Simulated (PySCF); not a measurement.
**Calculated NMR data**

Level of theory: PBE0/pcSseg-1 with gauge-including orbitals, GFN2-xTB geometry, in PySCF 2.14 (rapidly exchanging positions averaged, isolated molecule, non-relativistic Hamiltonian, single conformer).

Referencing at the same level of theory: $^{1}$H and $^{13}$C vs TMS. Where no couplings were computed, multiplicities follow the n + 1 count of equivalent neighbours, and m marks all less simple cases (inequivalent or close neighbours, rings, F or P nearby). Shifts are as computed. Against solution values, carbons near 30 ppm lie about +3 ppm off and those near 130 ppm about +5 ppm. Of 1211 compounds with measured shifts, 218 miss one by over three times the rms of a fit or turn the order of signals round; such compounds aren't used in these exercises.

**1.** SMILES CCC=C1CC(C)C1, C8H14. $^{1}$H NMR (600 MHz, computed): δ 5.55 (t, 1H), 2.97 (m, 1H), 2.95 (m, 1H), 2.29 (m, 1H), 2.22 (m, 1H), 2.19 (m, 1H), 1.99 (m, 2H), 1.14 (d, 3H), 0.98 (t, 3H). $^{13}$C{$^{1}$H} NMR (computed): δ 140.9 (C), 134.9 (CH), 38.1 (CH2), 36.0 (CH2), 26.8 (CH2), 25.1 (CH), 24.8 (CH3), 16.9 (CH3).

**2.** vinylcyclohexane (C=CC1CCCCC1, C8H14). $^{1}$H NMR (600 MHz, computed): δ 5.96 (m, 1H), 5.33 (m, 1H), 5.13 (m, 1H), 1.82 (m, 2H), 1.73 (m, 1H), 1.72 (m, 1H), 1.72 (m, 2H), 1.27 (m, 2H), 1.13 (m, 1H), 1.03 (m, 2H). $^{13}$C{$^{1}$H} NMR (computed): δ 155.1 (CH), 118.2 (CH2), 49.7 (CH), 37.4 (CH2), 30.2 (CH2), 30.0 (CH2).

Of two timed runs behind this (PBE0/pcSseg-1 NMR shielding; inputs of 22 atoms), the shorter took 34 s of wall time and the longer 58 s, on one thread of Arm Neoverse N1 (where recorded). Some hosts were shared with other jobs.
